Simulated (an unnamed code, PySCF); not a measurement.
BrClTe, singlet, geometry from GFN2-xTB (all electrons, no relativity), with bond 3-1 at 1.8 times its length. Base run: CASSCF(4,3)/STO-3G in PySCF.

Input for PySCF:
```python
from pyscf import gto, scf, mcscf
import numpy

mol = gto.M(
    atom='''
Te    0.24500412    0.23500123    0.79775214
Cl    1.06541306    1.80872383   -0.72118554
Br   -1.78268971   -2.39780284   -2.14109663
''',
    basis='sto-3g',
    verbose=4,
)

mf = scf.RHF(mol)
mf.kernel()
mc = mcscf.CASSCF(mf, 3, 4)
mc.fix_spin_(ss=0.0)
mc.kernel()
occ = numpy.linalg.eigvalsh(mc.fcisolver.make_rdm1(mc.ci, mc.ncas, mc.nelecas))[::-1]
ss = mc.fcisolver.spin_square(mc.ci, mc.ncas, mc.nelecas)[0]
print('natural occupations', occ.round(4), ' <S^2>', round(ss, 4))
```

Programs used: unnamed code, PySCF; a row that names a program was run with it.

Variants of this job, named by their change:

| change | ΔE vs base (kcal/mol) | natural occupations | <S^2> of the state | outcome |
|---|---|---|---|---|
| base | 0.000 | 2.00 1.00 1.00 | 0.00 | converged |
| orbitals = fixed (CASCI) | (withheld) | 2.00 1.00 1.00 | 0.00 | converged |
| orbitals = fixed (CASCI); correction = SC-NEVPT2 | -9.09 | 2.00 1.00 1.00 | 0.00 | converged |
| active space = 2 electrons, 2 orbitals | 0.429 | 1.01 0.99 | 0.00 | converged |
| active space = 2 electrons, 3 orbitals | 0.429 | 1.01 0.99 0.00 | 0.00 | converged |
| conv_tol = 1e-5 | 0.000 | 2.00 1.00 1.00 | 0.00 | converged |
| correction = SC-NEVPT2 | -9.39 | 2.00 1.00 1.00 | 0.00 | converged |
| state_average = 2 states | 0.000 | - | - | converged |
| active space = 8 electrons, 6 orbitals | - | - | - | not converged |
| code = unnamed | 0.001 | - | - | converged |
| active space = 6 electrons, 4 orbitals | 0.421 | 2.00 2.00 1.01 0.99 | 0.00 | converged |

Question: Fill in the missing entries.

Answer: 
- orbitals = fixed (CASCI), ΔE vs base (kcal/mol): 7.83

Active orbitals are taken around the Fermi level unless the row says otherwise; CASSCF can end in different local minima, and two programs can end on different orbitals. State-averaged rows give the lowest state.
